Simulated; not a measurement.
Trial structure: SnH2(CH3)2, start shape: seesaw, trans C/C.

```xyz
11

Sn    -0.0748    -0.1295     0.0000
C     -0.0748    -0.1295     2.0803
H     -1.1022    -0.1295     2.4442
H      0.4390    -1.0193     2.4442
H      0.4390     0.7603     2.4442
C     -0.0748    -0.1295    -2.0803
H      0.9527    -0.1295    -2.4442
H     -0.5885    -1.0193    -2.4442
H     -0.5885     0.7603    -2.4442
H      1.5701    -0.1295     0.0000
H     -0.8972     1.2950     0.0000
```
Charge 0, spin multiplicity 1.

Method: B3LYP (VWN5)-D3(BJ)/def2-TZVP with def2 ECPs, restricted.

After 12 energy evaluations the energy has fallen by 52.4 kcal/mol and the intended bonds are there, in a shape that is tetrahedral. The end point (Cs): first-order saddle, 92i cm⁻¹. The lowest imaginary mode moves mainly H7, H9, H8. The symmetry of the start probably held the run here.
Followed downhill from there, the structure relaxes by a further 0.48 kcal/mol and now the bonds are those of the previous point, in a shape that is tetrahedral (now against before: another conformation, C–Sn–C–H torsions 60/180° against 0/60/120/180°). The end point (C2v): minimum.

Final geometry:
Bonds (Å): Sn1–C2 2.162, Sn1–C6 2.162, Sn1–H10 1.720, Sn1–H11 1.720, C2–H3 1.090, C2–H4 1.090, C2–H5 1.089, C6–H7 1.089, C6–H8 1.090, C6–H9 1.090; angles (°): C2–Sn1–C6 109.8, C2–Sn1–H10 109.6, C2–Sn1–H11 109.6, C6–Sn1–H10 109.7, C6–Sn1–H11 109.7, H10–Sn1–H11 108.5, Sn1–C2–H3 109.8, Sn1–C2–H4 109.8, Sn1–C2–H5 110.3, H3–C2–H4 109.0, H3–C2–H5 109.0, H4–C2–H5 109.0, Sn1–C6–H7 110.3, Sn1–C6–H8 109.8, Sn1–C6–H9 109.8, H7–C6–H8 109.0, H7–C6–H9 109.0, H8–C6–H9 109.0.

Bonds are judged by distance (1.2 times the sum of covalent radii, 1.32 for bridging hydrogen, 1.5 where pieces are held stiffly; atoms across a flat four-ring of two O, N, S or halogen bridges, and doubly bridged s-block atoms, are not joined).
